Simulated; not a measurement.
Charge is removed step by step from the 6d up level of Rf+, starting from [Rn] 5f14 6d(up 1, down 0) 7s2. Method: scalar-relativistic Kohn-Sham, r2SCAN, spin-polarised, spherical densities, finite nucleus; meta-GGA in the generalised Kohn-Sham scheme; Fermi nuclear charge, rms radius 5.95 fm (estimated from 0.836 A^(1/3) + 0.57 fm); computed with a radial shooting solver on a logarithmic mesh with Libxc functionals.

removed (e)  E - E(0) (eV)  eigenvalue (eV)  E minus straight line (eV)
0                    0.000           -9.670                       0.000
0.1                  1.007          -10.464                      -0.372
0.2                  2.093          -11.270                      -0.665
0.3                  3.261          -12.087                      -0.876
0.4                  4.510          -12.914                      -1.005
0.5                  5.843          -13.751                      -1.051
0.6                  7.260          -14.597                      -1.013
0.7                  8.762          -15.451                      -0.889
0.8                 10.350          -16.316                      -0.680
0.9                 12.025          -17.192                      -0.384
1                   13.788          -18.085                       0.000

Removing the whole electron costs 13.788 eV by Delta-SCF, against 9.670 eV from minus the eigenvalue at the starting occupation. Slater's transition state (half an electron removed) gives 13.751 eV. Integrating minus the eigenvalue over the occupation (Janak's theorem) gives 13.791 eV. In this scalar-relativistic scheme the density is built from large components alone, so the theorem holds only approximately. The mean slope of the eigenvalue, de/dn, is 8.41 eV per electron. Ionisation energy of Rf+ in the NIST Atomic Spectra Database: 14.35 eV (theoretical).

Beside tabulated values, note that scalar-relativistic runs lack spin-orbit coupling.

Timing: 11 timed runs behind this needed 0.36 to 0.38 s of wall time each (median 0.38 s), on one thread (processor not recorded).
